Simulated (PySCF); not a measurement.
H$_{2}$BClGe, SMILES `[BH2][Ge][Cl]` (charge 0, multiplicity 3)

The numbers are results of PySCF with B3LYP-D3(BJ)/def2-TZVP, not measurements.

```json
{
  "highest_occupied_spin_orbital": "-6.09 eV",
  "dipole_moment": "1.45 D",
  "total_energy": "-2563.3143 Ha",
  "cost": "very roughly 70 core-seconds"
}
```

```xyz
5

B     -0.8227     0.3379     0.0857
Ge     0.7037    -0.8898     0.6342
Cl     2.5008    -0.7395    -0.5992
H     -0.5725     1.0137    -0.8566
H     -1.8094     0.2776     0.7359
```
Charge 0, spin multiplicity 3.
